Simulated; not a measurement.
Results at the PBE0-D4/def2-TZVP geometry: HOMO energy (B3LYP/def2-TZVPP) -5.46 eV; size of the dipole moment (PBE/def2-TZVPP) 1.40 D; HOMO–LUMO gap (ωB97M-V/def2-TZVPP) 9.03 eV.

Each molecule was computed in one conformer, which needn't be the lowest.

Question: Which molecule gave them?
A. `C1=CS[SiH2]1`
B. `B[CH2][GeH2][NH2]`
C. `C1=[CH][GeH2][S]C1`
D. `C=C(N)[Te]C`

Answer: D. The others give `C1=CS[SiH2]1`: -6.32, 1.23, 10.10; `C1=[CH][GeH2][S]C1`: -6.41, 2.02, 10.65; `B[CH2][GeH2][NH2]`: -7.22, 2.29, 10.76.

B3LYP here is the variant with VWN-RPA as its local correlation; programs differ in this.

Wall-clock time of a run on species here: PBE0-D4/def2-TZVP vibrational analysis, 98 s. It ran on 2 threads of Arm Neoverse V2. Shared host; development build.
